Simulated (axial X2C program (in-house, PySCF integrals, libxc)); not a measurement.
Curves of MdSH⁺ from open-shell CI on f12 s1

Computed with an in-house all-electron X2C program for linear molecules (integrals from PySCF): two-component X2C with atomic mean-field Coulomb and Gaunt terms, basis Md dyall-v3z, S dyall-v3z, H dyall-v3z (cores contracted in-house). Orbitals come from Hartree–Fock averaged over the configuration Md f12 s1; CI then distributes these electrons over the f, s shells of Md.

Scan along the Md–S bond with SH moving as one mass, its bond held at 1.340 Å; masses Md 258.098 u, S 31.972 u, H 1.008 u. Energies in cm⁻¹ from the lowest point; levels are followed by energy order within each Ω. Lowest level at 2.400 Å: 100% f12 s1.

| R (Å) | (1)Ω=1/2 | (1)Ω=3/2 | (1)Ω=5/2 | (1)Ω=7/2 | (1)Ω=9/2 |
| --- | --- | --- | --- | --- | --- |
| 2.232 | 2284 | 2415 | 2618 | 2788 | 2881 |
| 2.316 | 505 | 619 | 804 | 984 | 1127 |
| 2.400 | 0 | 101 | 270 | 453 | 626 |
| 2.496 | 568 | 656 | 810 | 990 | 1181 |
| 2.592 | 2000 | 2078 | 2218 | 2391 | 2588 |
| 2.700 | 4298 | 4366 | 4492 | 4655 | 4848 |
| 2.832 | 7696 | 7755 | 7865 | 8013 | 8196 |

(1) Fit the curves (1)Ω=1/2, (1)Ω=3/2, (1)Ω=5/2, (1)Ω=7/2, (1)Ω=9/2 near their minima.

The 5 lowest curves are shown; the next is (1)Ω=11/2, from 869 cm⁻¹.

Dynamic correlation is missing, so gaps between terms are too wide and other configurations may lie lower; the lowest level listed is that of this model, not necessarily the ground state. At most 4 roots were kept for each Ω > 0 (twice that for Ω = 0) within 2.2 eV of the lowest, so higher up levels can be missing between those listed; levels with Ω > 0 are doubly degenerate and listed once, Ω = 0 levels singly. The molecule was held linear; bending was not examined. Hydrosulfides and their kin are strongly bent in nature, so this linear model does not describe the real molecule.

Results:

(1) From the open-shell CI curves, Te from the lowest:

| level | Te (cm⁻¹) | Re (Å) | ωe (cm⁻¹) |
| --- | --- | --- | --- |
| (1)Ω=1/2 | 0 | 2.398 | 393.3 |
| (1)Ω=3/2 | 101 | 2.400 | 393.1 |
| (1)Ω=5/2 | 270 | 2.401 | 392.5 |
| (1)Ω=7/2 | 453 | 2.401 | 391.5 |
| (1)Ω=9/2 | 627 | 2.399 | 390.0 |

Without dynamic correlation distances can be off by several hundredths of an Å (long for ionic bonds, short for multiple bonds) and the wavenumbers are rough.

Cost: 9 timed runs behind this (inputs of 3 atoms) needed 4.3 to 87 s of wall time each (median 5.4 s), on one thread of Arm Neoverse N1. The hosts were shared with other jobs, which can slow a run.
